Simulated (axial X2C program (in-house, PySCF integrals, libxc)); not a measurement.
**Excited states of CnS by EOM-EE-CCSD**

Computed with an axial X2C code built on PySCF integrals: two-component X2C with atomic mean-field Coulomb and Gaunt terms, Gaussian nuclei, basis Cn dyall-acv3z, S dyall-av3z with contracted cores.

R = 2.214 Å (near the PBE0 minimum at charge 0 of the determinant lowest at the starting distance; the state shown can have its own minimum elsewhere).

Hartree–Fock spinors of CnS (one of each Kramers pair; a window near the gap, which can cut inner shells):

```
  ω  occupied  ε (eV)                    character
3/2       yes  -14.75             89% Cn d, 9% S p
1/2       yes  -14.46  37% Cn d, 34% S p, 15% Cn s
1/2       yes  -13.96  45% Cn d, 40% Cn s, 10% S p
5/2       yes  -13.87                     99% Cn d
3/2       yes   -9.82   73% S p, 14% Cn d, 5% Cn f
1/2       yes   -9.71   65% S p, 17% Cn p, 7% Cn d
1/2        no   -1.14  36% S p, 33% Cn p, 13% Cn d
1/2        no    0.31                     97% Cn p
1/2        no    0.31                     98% Cn p
3/2        no    0.32                     99% Cn p
1/2        no    0.97  54% Cn p, 22% Cn s, 8% Cn d
1/2        no    1.31  61% Cn s, 21% Cn p, 6% Cn d
```

Vertical excitation energies from the closed-shell determinant state of CnS:

| Ω | excitation (eV) | cm⁻¹ | hole of the leading pair | particle of the leading pair | weight of the pair (for Ω = 0 its time-reversed partner can hold as much again) | singles weight |
| --- | --- | --- | --- | --- | --- | --- |
| 1 | 0.584 | 4713 | 74% S pπ, 12% Cn dπ | 32% S pσ, 23% Cn pσ, 14% S pπ | 0.73 | 0.94 |
| 2 | 0.595 | 4797 | 74% S pπ, 13% Cn dπ | 33% S pσ, 23% Cn pσ, 13% S pπ | 0.92 | 0.92 |
| 0⁻ | 0.813 | 6554 | 62% S pπ, 12% Cn pπ, 7% Cn dπ | 32% S pσ, 24% Cn pσ, 14% S pπ | 0.47 | 0.95 |
| 1 | 1.235 | 9964 | 62% S pπ, 12% Cn pπ, 6% Cn dπ | 30% S pσ, 25% Cn pσ, 14% S pπ | 0.74 | 0.94 |
| 0⁺ | 1.341 | 10819 | 59% S pπ, 12% Cn pπ, 9% S pσ | 35% S pσ, 23% Cn pσ, 12% S pπ | 0.46 | 0.92 |
| 1 | 4.419 | 35641 | 71% S pπ, 15% Cn dπ | 59% Cn pπ, 12% S dπ, 7% S pπ | 0.85 | 0.92 |
| 2 | 4.486 | 36185 | 72% S pπ, 14% Cn dπ | 60% Cn pπ, 12% S dπ, 7% S pπ | 0.86 | 0.92 |
| 3 | 4.655 | 37541 | 99% Cn dδ | 28% Cn pσ, 28% S pσ, 14% S pπ | 0.91 | 0.92 |
| 2 | 4.656 | 37556 | 99% Cn dδ | 27% Cn pσ, 27% S pσ, 14% S pπ | 0.86 | 0.92 |
| 0⁻ | 4.709 | 37981 | 59% S pπ, 12% Cn pπ, 8% Cn dπ | 60% Cn pπ, 13% S dπ, 8% S pπ | 0.35 | 0.94 |

This point took 110 s on 1 thread of Arm Neoverse V1, on a shared host.

Reference electrons by ω block (each with its −ω partner): 1/2: 35, 3/2: 19, 5/2: 8, 7/2: 2. 18 electrons of CnS correlated (inner shells frozen), 88 natural virtual spinors (a truncated set); levels can be off by some tenths of an eV. Roots sought by Ω: (0: 5, 1: 4, 2: 3, 3: 1); rows need 60 % singles weight and stop where some Ω has no more roots. Missing are any skipped roots, higher Ω and states of a further excitation; these come out far too high here and may in truth be low or lowest. T1 of the reference 0.020 (Lee–Taylor). Number of frozen shells: Cn 6 s, 5 p, 3 d, 2 f; S 2 s, 1 p.
